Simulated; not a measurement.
Values are calculated unless marked as measured or tabulated.
Mc, configuration [Rn] 5f14 6d10 7s1.5 7p3 7d0.5 (fractional occupations, a model configuration). Level of theory: scalar-relativistic Kohn-Sham, PBE, spin-polarised, spherical densities, finite nucleus; open shells are filled with parallel spins first (spin-orbit coupling, left out, can overturn this in heavy ions); Fermi nuclear charge, rms radius 6.1 fm (estimated from 0.836 A^(1/3) + 0.57 fm) (a radial shooting solver on a logarithmic mesh with Libxc functionals).

Local quantities along the radius. ELF = 1/(1 + alpha^2) is the electron localisation function; alpha = (tau - tau_W)/tau_unif compares the Pauli kinetic energy density with that of the uniform gas (summed over spins). tau is taken from the large components.

```
   r/bohr * ELF (the largest magnitude, 1, reaches the edge; | marks zero)
0.0007524 |                                                      *
0.0008972 |                                                      *
 0.001078 |                                                      *
 0.001296 |                                                      *
 0.001546 |                                                      *
 0.001858 |                                                      *
 0.002233 |                                                      *
 0.002663 |                                                      *
 0.003201 |                                                      *
 0.003817 |                                                     *
 0.004588 |                                                    *
 0.005515 |                                                  *
 0.006577 |                                              *
 0.007905 |                                     *
 0.009502 |                          *
  0.01133 |                   *
  0.01362 |                  *
  0.01624 |                      *
  0.01952 |                               *
  0.02347 |                                      *
  0.02798 |                                         *
  0.03363 |                                      *
  0.04011 |                              *
  0.04821 |                    *
  0.05795 |                   *
   0.0691 |                            *
  0.08306 |                                    *
  0.09984 |                                    *
    0.119 |                          *
   0.1431 |                  *
   0.1706 |                         *
   0.2051 |                                    *
   0.2465 |                                    *
    0.294 |                        *
   0.3534 |               *
   0.4248 |                           *
   0.5065 |                                   *
   0.6088 |                               *
    0.726 |                        *
   0.8727 |                        *
    1.049 |                             *
    1.251 |                              *
    1.503 |                            *
    1.793 |                        *
    2.155 |                        *
     2.59 |                           *
    3.089 |                               *
    3.713 |                              *
    4.463 |                   *
    5.322 |    *
    6.397 |*
    7.628 |*
    9.169 |*
    11.02 |*
    13.14 |*
     15.8 |*
    18.99 *
    22.64 *
    27.22 *
    32.45 *
```

On this mesh the ELF has minima near r = 0.014, 0.058, 0.14, 0.35, 0.87, 2.2 bohr, which separate the shells, and maxima near 0.028 (0.76), 0.083 (0.67), 0.25 (0.67), 0.51 (0.65), 1.3 (0.57), 3.1 (0.59).

Self-consistent cycle (total energy in hartree, residual of the potential): 1: -50429.66364, 2e+01; 2: -50431.97106, 1e+01; 3: -50427.42425, 2e+00; 4: -50426.24052, 2e-01; 5: -50426.22532, 2e-02; 6: -50426.23437, 2e-03; 7: -50426.23477, 2e-04; 8: -50426.23487, 3e-04; 9: -50426.23486, 1e-04; 10: -50426.23486, 9e-06; 11: -50426.23486, 1e-05; 12: -50426.23486, 8e-07; 13: -50426.23486, 6e-07; 14: -50426.23486, 2e-07; 15: -50426.23486, 6e-08; 16: -50426.23486, 2e-08.

The run behind this took 0.58 s (wall time) on one thread (processor not recorded).
